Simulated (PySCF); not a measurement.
## Ionising NaAt

RHF-MP2; PySCF, scalar-relativistic core potentials, basis sets Na aug-cc-pVDZ, At aug-cc-pVDZ-PP with ECP60. Neutral (RHF): singlet (closed shell), Re = 2.866 Å, ωe = 222 cm⁻¹, De = 2.99 eV.

NaAt⁺ (UHF): doublet (π ↑), Re = 3.279 Å, ωe = 122 cm⁻¹. The energies at the minima are -423.41591 hartree for NaAt and -423.14099 for NaAt⁺.

Question: Work out the adiabatic ionisation energy, without and with harmonic zero-point energies (1 hartree = 27.2114 eV, 1 eV = 8065.5 cm⁻¹), and the change of the bond length.

Answer: At MP2: 0.27492 hartree = 7.481 eV between the minima; the zero-point term (122.0 − 222.0)/2 cm⁻¹ = -0.006 eV makes it 7.475 eV. Re changes by +41.3 pm against the neutral. The electron leaves a π orbital, and the ion is left as a loose complex of an ion and an atom.

NaAt⁻ (UHF): doublet (σ ↑), Re = 3.092 Å, ωe = 152 cm⁻¹. The energies at the minima are -423.41591 hartree for NaAt and -423.44791 for NaAt⁻.

Question: Work out the adiabatic electron affinity, without and with harmonic zero-point energies (1 hartree = 27.2114 eV, 1 eV = 8065.5 cm⁻¹), and the change of the bond length.

Answer: At MP2: 0.03200 hartree = 0.871 eV between the minima; the zero-point term (222.0 − 152.0)/2 cm⁻¹ = +0.004 eV makes it 0.875 eV. Re changes by +22.6 pm against the neutral. The electron enters a σ orbital, and the longer bond of the ion fits an antibonding orbital, or a change in how ionic the bond is.

Correlated steps freeze 5 core orbitals. Correlated levels converge slowly with the basis: in double zeta they bind strong bonds too weakly, by up to about 1 eV, and carry superposition errors of some tenths. Spin–orbit coupling is left out, which matters for elements this heavy, above all for dissociation energies. Where the molecule has an RHF reference, its open-shell atoms are computed with UHF. States were picked by a PBE0 search and need not be the measured ground states.

Neutral and ion stand on different kinds of reference determinant, which adds to the error of the difference.
